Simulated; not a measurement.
N4+, configuration [He] 2s1. Method: scalar-relativistic Kohn-Sham, r2SCAN, spin-polarised, spherical densities, finite nucleus; open shells are filled with parallel spins first; meta-GGA in the generalised Kohn-Sham scheme; Fermi nuclear charge, rms radius 2.5582 fm; computed with a radial shooting solver on a logarithmic mesh with Libxc functionals.

Radial electron density D(r) = 4 pi r^2 rho(r):

| r (bohr) | D(r) (e/bohr) | spin D(r) |
|---|---|---|
| 0.01923 | 0.7371 | 0.0312 |
| 0.02349 | 1.036 | 0.0437 |
| 0.02846 | 1.418 | 0.0597 |
| 0.03477 | 1.936 | 0.0811 |
| 0.04212 | 2.564 | 0.107 |
| 0.05145 | 3.358 | 0.138 |
| 0.06284 | 4.275 | 0.173 |
| 0.07614 | 5.217 | 0.207 |
| 0.093 | 6.163 | 0.235 |
| 0.1127 | 6.897 | 0.247 |
| 0.1376 | 7.305 | 0.236 |
| 0.1681 | 7.184 | 0.193 |
| 0.2037 | 6.500 | 0.124 |
| 0.2488 | 5.272 | 0.0439 |
| 0.3015 | 3.834 | -0.00393 |
| 0.3682 | 2.424 | 0.0290 |
| 0.4497 | 1.437 | 0.194 |
| 0.5449 | 1.011 | 0.474 |
| 0.6656 | 0.9839 | 0.812 |
| 0.8064 | 1.083 | 1.04 |
| 0.985 | 1.050 | 1.04 |
| 1.203 | 0.7996 | 0.799 |
| 1.458 | 0.4658 | 0.466 |
| 1.78 | 0.1889 | 0.189 |
| 2.157 | 0.05422 | 0.0542 |
| 2.635 | 0.009230 | 0.00923 |
| 3.218 | 0.0008896 | 0.000890 |

D(r) has 2 maxima, at r = 0.146, 0.867 bohr, and minima at 0.609 bohr, inside which lie 2.09 electrons.

Run time: the calculation behind this took 0.09 s on one thread of Intel Xeon Platinum 8488C. The host was shared with other jobs.
